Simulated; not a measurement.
A set of 12 reactions (redistribution), with CCSD(T)/CBS values in kJ/mol:

```json
{"reaction": "`[NH2][GaH][OH]` + `C[N](C)[Au]` → `C[N](C)[Ga]([NH2])[OH]` + `[AuH]`", "ΔE": "-114.4"}
{"reaction": "`C[O][Ga]([NH2])[F]` + `C[NH][GeH]([F])[Cl]` → `C[O][Ga]([NH2])[Cl]` + `C[NH][GeH]([F])[F]`", "ΔE": "-33.1"}
{"reaction": "`C[SiH2]N(C)[SiH3]` + `N/C=C/[SiH3]` → `CN([SiH3])[SiH3]` + `C/C(N)=C\\[SiH3]`", "ΔE": "34.5"}
{"reaction": "`OP[SiH2][SiH3]` + `N[SiH2][SbH2]` → `O[PH][SbH2]` + `N[SiH2][SiH2][SiH3]`", "ΔE": "10.8"}
{"reaction": "`C[SiH](O)C=O` + `[NH2][Al]([SH])[SH]` → `O=C[SiH](O)S` + `[CH3][Al]([NH2])[SH]`", "ΔE": "46.3"}
{"reaction": "`[GeH3][GeH2][SiH2][GeH2][GeH3]` + `Cl[SiH2][GeH3]` → `[GeH3][SiH2][GeH2][SiH2][GeH2][GeH3]` + `[Cl][GeH3]`", "ΔE": "27.6"}
{"reaction": "`O[CH2][Al]([F])[Cl]` + `COB(N)O` → `O[CH2][Al]([OH])[Cl]` + `COB(N)F`", "ΔE": "20.2"}
{"reaction": "`[OH][Ga]([Br])[O][SiH3]` + `C=C[Si](N)(F)OC` → `C[O][Ga]([OH])[Br]` + `C=C[Si](N)(F)O[SiH3]`", "ΔE": "-0.7"}
{"reaction": "`C[SiH](O)C=O` + `NC(F)[SiH2]O` → `O=C[SiH](O)O` + `C[SiH2]C(N)F`", "ΔE": "-17.5"}
{"reaction": "`[OH][Zr]([OH])([F])[SH]` + `[Cl][Al]1[CH2][O]1` → `[OH][Zr]([OH])([SH])[Cl]` + `[F][Al]1[CH2][O]1`", "ΔE": "-7.1"}
{"reaction": "`OP[SiH3]` + `C[SiH2]BO` → `O[SiH2]PO` + `B[SiH2]C`", "ΔE": "53.9"}
{"reaction": "`C[O][V](=[O])([OH])[OH]` + `[OH][Ti]([F])([Cl])[Cl]` → `C[O][V](=[O])([OH])[F]` + `[OH][Ti]([OH])([Cl])[Cl]`", "ΔE": "-3.4"}
```

Gas-phase electronic energies from the program, PBE0-D4/def2-TZVP geometries. CCSD(T)/CBS adds triple-zeta CCSD(T) − MP2 to the extrapolated MP2 energy (def2 sets, frozen cores). This one scheme is used for every species. Double bonds are as drawn, so ΔE can hold a change between cis and trans. Functionals use def2-TZVPP. Elements past krypton have def2 core potentials. For Au, Br, Ga, Ge, Sb, Ti, V, Zr outer-core shells are correlated without core-valence functions, which leaves a few kJ/mol of doubt a bond. Scalar relativity is left out up to krypton. One conformer a species, not always the lowest.

Give the mean, mean absolute and largest difference (level minus CCSD(T)/CBS, kJ/mol) for: PBE-D4, r2SCAN-D4, PBE0-D4, ωB97X-V, ωB97M-V, PBE, PBE0, SCS-MP2/def2-TZVPP, CCSD/def2-TZVPP, CCSD(T)/def2-TZVPP, HF/def2-QZVPP, MP2/def2-QZVPP, SCS-MP2/def2-QZVPP, CCSD/CBS(def2). (Best estimate.)

Computed: 
```json
{"level": "PBE-D4", "mean": "2.6", "mean absolute": "6.0", "largest": "16.9"}
{"level": "r2SCAN-D4", "mean": "1.8", "mean absolute": "3.5", "largest": "12.5"}
{"level": "PBE0-D4", "mean": "0.7", "mean absolute": "3.0", "largest": "9.0"}
{"level": "ωB97X-V", "mean": "0.4", "mean absolute": "2.3", "largest": "10.4"}
{"level": "ωB97M-V", "mean": "0.5", "mean absolute": "2.0", "largest": "7.5"}
{"level": "PBE", "mean": "3.8", "mean absolute": "6.3", "largest": "19.4"}
{"level": "PBE0", "mean": "1.8", "mean absolute": "3.2", "largest": "9.9"}
{"level": "SCS-MP2/def2-TZVPP", "mean": "0.0", "mean absolute": "2.0", "largest": "5.0"}
{"level": "CCSD/def2-TZVPP", "mean": "-0.5", "mean absolute": "1.7", "largest": "-6.6"}
{"level": "CCSD(T)/def2-TZVPP", "mean": "0.0", "mean absolute": "1.7", "largest": "-4.4"}
{"level": "HF/def2-QZVPP", "mean": "-1.5", "mean absolute": "5.2", "largest": "-18.6"}
{"level": "MP2/def2-QZVPP", "mean": "0.1", "mean absolute": "1.7", "largest": "-5.2"}
{"level": "SCS-MP2/def2-QZVPP", "mean": "0.0", "mean absolute": "1.6", "largest": "3.3"}
{"level": "CCSD/CBS(def2)", "mean": "-0.5", "mean absolute": "1.6", "largest": "-8.8"}
```

The largest T1 diagnostic in the set is 0.031, for `C[O][V](=[O])([OH])[OH]` (customary mark 0.02).

CCSD(T)/CBS is a level of theory with its own doubt, and the functionals carry their triple-zeta basis error, so these figures describe this set and don't rank the functionals.

Wall-clock times of runs on species here (2 to 20 atoms): PBE-D4/def2-TZVPP single point (47 runs), 0.71 to 14 s each on 2 to 6 threads, plus one NVIDIA H100 GPU for 8 of the runs; r2SCAN-D4/def2-TZVPP single point (47 runs), 1.5 to 20 s each on 2 to 6 threads, plus one NVIDIA H100 GPU for 8 of the runs; B97M-V/def2-TZVPP single point (33 runs), 1.8 to 28 s each on 2 to 6 threads, plus one NVIDIA H100 GPU for 5 of the runs; MP2/def2-QZVPP single point (42 runs), 3 to 59 s each on 2 to 6 threads, plus one NVIDIA H100 GPU for 14 of the runs; PBE0-D4/def2-TZVP relaxation (47 runs), 4 s to 3.3 min each on 2 to 6 threads, plus one NVIDIA H100 GPU for 16 of the runs; PBE0-D4/def2-TZVP vibrational analysis (31 runs), 6.5 s to 9.2 min each on 2 to 4 threads, plus one NVIDIA H100 GPU for 6 of the runs. They ran on various AMD EPYC, Arm Neoverse and Intel Xeon processors (where recorded). Some hosts and some GPUs were shared, so the times are rough. The program was a development build.
